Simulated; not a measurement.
```yaml
crystal:
  periodic: [false, false, false]
  atoms:
    - {symbol: C, position_ang: [-2.397336, 0.382939, 0.692254]}
    - {symbol: O, position_ang: [-1.086247, 0.169314, 0.305246]}
    - {symbol: Sc, position_ang: [0.691337, -0.111070, -0.202341]}
    - {symbol: N, position_ang: [2.085637, 1.265167, 0.180149]}
    - {symbol: N, position_ang: [1.224962, -1.793644, -1.134218]}
    - {symbol: H, position_ang: [-3.026405, 0.644335, -0.168186]}
    - {symbol: H, position_ang: [-2.470615, 1.202026, 1.419161]}
    - {symbol: H, position_ang: [-2.826156, -0.514833, 1.155595]}
    - {symbol: H, position_ang: [3.068466, 1.198848, -0.055663]}
    - {symbol: H, position_ang: [1.953209, 2.156590, 0.640510]}
    - {symbol: H, position_ang: [2.159267, -2.032610, -1.443984]}
    - {symbol: H, position_ang: [0.623882, -2.567041, -1.388524]}
basis:
  gaussian: {orbitals: def2-TZVPP}
magnetization: {spin_polarized: true, initial_magnetization: 0}
hamiltonian: {xc: {name: HF}}
correlation: {active_space: {window: {electrons: 6, orbitals: 2}}}
```

```sh
$ dft run in.yaml --threads 4 --pin off --events-out ev --progress --plain --max-ram 11315MiB
```

Output, abridged:

```
Error: invalid value for `correlation.active_space`: it starts from restricted Hartree–Fock orbitals; set hamiltonian.xc: hf without magnetization.spin_polarized
```
